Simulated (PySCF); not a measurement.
Spectrum to structure. Method used: TDDFT PBE0/def2-SVPD, vertical, gas phase, core orbitals frozen in the response in PySCF. Geometries: GFN2-xTB, one conformer each.

```csv
state,E (eV),f
S1,5.91,0.0010
S2,6.01,0.0025
S3,6.38,0.019
S4,6.53,0.0049
S5,6.64,0.045
S6,6.95,0.094
```

Task: Which candidate is it?
A. `C1=CC1=CC1CCC1`
B. `CN(C)C(=O)COC=O`
C. `C=CC#CC1CCC1`

Result: B. Its S1, at 5.91 eV, is the highest among the candidates; the nearest of the others has S1 at 5.07 eV. S1 is HOMO-1→LUMO+2 (82%), HOMO-1→LUMO (12%). Löwdin shares by element: HOMO nitrogen 42%, oxygen 25% or more, carbon 13% or more (atoms not listed hold the other 20%); LUMO oxygen 37% or more, carbon 32% or more, hydrogen 6% or more (atoms not listed hold the other 24%). At the same level the other candidates give, for their lowest levels:
- `C1=CC1=CC1CCC1`: 4.03 eV (f 0.010); 5.67 eV (f 0.002); 5.94 eV (f 0.000); 5.97 eV (f 0.001); 6.07 eV (f 0.022); T1 3.05 eV; HOMO -5.75, LUMO -0.58 eV
- `C=CC#CC1CCC1`: 5.07 eV (f 0.000); 5.41 eV (f 0.360); 5.99 eV (f 0.000); 6.45 eV (f 0.000); 6.97 eV (f 0.002); T1 3.37 eV; HOMO -6.65, LUMO -0.65 eV

The values belong to the conformer `[CH3:1][N:2]([CH3:3])[C:4](=[O:5])[CH2:6][O:7][CH:8]=[O:9]`: C1–N2–C4–O5 -4°, N2–C4–C6–O7 -173°, C4–C6–O7–C8 71°, C6–O7–C8–O9 8°.
Triplets come from the Tamm–Dancoff approximation.

Cost: 3 timed runs behind this (TDDFT PBE0/def2-SVPD; inputs of 18 atoms) took 62 s to 3.4 min of wall time each, on one thread of various Arm Neoverse and Intel Xeon processors. The hosts were shared with other jobs.
